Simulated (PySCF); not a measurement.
H$_{2}$P, charge +1, singlet, at a GFN2-xTB geometry (a state made from the parent by changing its charge); BLYP/STO-3G in PySCF.

The PySCF input:
```python
from pyscf import gto, scf, dft

mol = gto.M(
    atom='''
P     0.00298876   -0.00086836    0.11361593
H    -0.02221062    1.04462925   -0.84419066
H    -0.02262082   -1.03160389   -0.86004835
''',
    basis='sto-3g',
    charge=1,
    verbose=4,
)

mf = dft.RKS(mol)
mf.xc = 'blyp'
mf.kernel()
```

### Question
Predict the main parts of the log of this PySCF run.

### Answer

```
PySCF version 2.14.0

[INPUT] verbose = 4
[INPUT] num. atoms = 3
[INPUT] num. electrons = 16
[INPUT] charge = 1
[INPUT] spin (= nelec alpha-beta = 2S) = 0
[INPUT] symmetry False subgroup None
[INPUT] Mole.unit = angstrom
[INPUT] Symbol           X                Y                Z      unit          X                Y                Z       unit  Magmom
[INPUT]  1 P      0.002988760000  -0.000868360000   0.113615930000 AA    0.005647937852  -0.001640962578   0.214702991088 Bohr   0.0
[INPUT]  2 H     -0.022210620000   1.044629250000  -0.844190660000 AA   -0.041971988857   1.974063184210  -1.595289144316 Bohr   0.0
[INPUT]  3 H     -0.022620820000  -1.031603890000  -0.860048350000 AA   -0.042747154513  -1.949448821136  -1.625255835384 Bohr   0.0

nuclear repulsion = 11.4494057494535
number of shells = 7
number of NR pGTOs = 33
number of NR cGTOs = 11
basis = sto-3g
ecp = {}

******** <class 'pyscf.dft.rks.RKS'> ********
method = RKS
initial guess = minao
damping factor = 0
level_shift factor = 0
DIIS = <class 'pyscf.scf.diis.CDIIS'>
diis_start_cycle = 1
diis_space = 8
diis_damp = 0
SCF conv_tol = 1e-09
SCF conv_tol_grad = None
SCF max_cycles = 50
direct_scf = True
direct_scf_tol = 1e-13
XC library pyscf.dft.libxc version 7.1.2
    S. Lehtola, C. Steigemann, M. J. T. Oliveira, and M. A. L. Marques,  SoftwareX 7, 1–5 (2018)
XC functionals = blyp
    A. D. Becke,  Phys. Rev. A 38, 3098 (1988)
    C. Lee, W. Yang, and R. G. Parr,  Phys. Rev. B 37, 785 (1988)
    B. Miehlich, A. Savin, H. Stoll, and H. Preuss,  Chem. Phys. Lett. 157, 200 (1989)
radial grids:
    Treutler-Ahlrichs [JCP 102, 346 (1995); DOI:10.1063/1.469408] (M4) radial grids

becke partition: Becke, JCP 88, 2547 (1988); DOI:10.1063/1.454033
pruning grids: <function nwchem_prune>
grids dens level: 3
symmetrized grids: False
atomic radii adjust function: <function treutler_atomic_radii_adjust>
small_rho_cutoff = 0
Set gradient conv threshold to 3.16228e-05
Initial guess from minao.
tot grids = 38800
init E= -338.280560657597
  HOMO = -0.242080139186776  LUMO = -0.118105653890492  gap/eV = 3.37352
cycle= 1 E= -338.284146981411  delta_E= -0.00359  |g|= 0.213  |ddm|=    2
  HOMO = -0.552437266783088  LUMO = -0.497246749206533  gap/eV = 1.50181
cycle= 2 E= -338.29021231365  delta_E= -0.00607  |g|= 0.159  |ddm|= 0.616
  HOMO = -0.523703055638759  LUMO = -0.459257294932354  gap/eV = 1.75366
cycle= 3 E= -338.301634546719  delta_E= -0.0114  |g|= 0.0185  |ddm|= 0.345
  HOMO = -0.527779939289449  LUMO = -0.461541902721961  gap/eV = 1.80243
cycle= 4 E= -338.301814444228  delta_E= -0.00018  |g|= 0.000181  |ddm|= 0.0448
  HOMO = -0.527871639799096  LUMO = -0.461592029260884  gap/eV = 1.80356
cycle= 5 E= -338.301814459477  delta_E= -1.52e-08  |g|= 1.16e-05  |ddm|= 0.000352
  HOMO = -0.527870899155268  LUMO = -0.461594031534198  gap/eV = 1.80349
cycle= 6 E= -338.301814459537  delta_E= -6.01e-11  |g|= 8.83e-08  |ddm|= 2.02e-05
  HOMO = -0.527870893551615  LUMO = -0.461594029778514  gap/eV = 1.80349
Extra cycle  E= -338.301814459538  delta_E= -2.27e-13  |g|= 1.57e-07  |ddm|= 1.38e-06
converged SCF energy = -338.301814459538
```
